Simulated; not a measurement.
The tellurium ion Te2+, configuration [Kr] 4d10 5s1 5p2 4f1 (not the ground configuration). Method: non-relativistic Kohn-Sham, SOGGA, spin-polarised, spherical densities, point nucleus; open shells are filled with parallel spins first (spin-orbit coupling, left out, can overturn this in heavy ions); relativity is left out, which matters for an element this heavy; computed with a radial shooting solver on a logarithmic mesh with Libxc functionals.

Radial electron density D(r) = 4 pi r^2 rho(r):

r (bohr),D(r) (e/bohr),spin D(r)
0.002058,4.256,0.00116
0.002789,7.245,0.00197
0.00378,12.01,0.00326
0.005082,18.96,0.00512
0.006887,28.89,0.00774
0.009334,41.23,0.0109
0.01265,53.97,0.0140
0.01714,63.22,0.0162
0.02324,65.07,0.0177
0.03149,60.25,0.0224
0.04268,57.70,0.0382
0.05784,67.40,0.0651
0.07839,82.76,0.0720
0.1062,81.80,0.0214
0.1428,65.66,-0.0158
0.1936,63.93,0.0901
0.2623,71.15,0.166
0.3556,49.58,0.0232
0.4819,24.31,0.180
0.6531,25.56,0.425
0.8851,23.50,0.0673
1.2,11.11,0.465
1.626,4.165,1.76
2.203,2.205,1.93
2.962,0.9963,0.982
4.015,0.3193,0.319
5.441,0.1148,0.115
7.374,0.03166,0.0317
9.993,0.003604,0.00360
13.54,0.0001012,0.000101

D(r) has 4 maxima, at r = 0.0213, 0.0905, 0.252, 0.736 bohr, and minima at 0.0400, 0.169, 0.535 bohr, inside which lie 2.00, 11.33, 28.97 electrons.

Cost: the calculation behind this took 0.2 s (wall time) on one thread (processor not recorded).
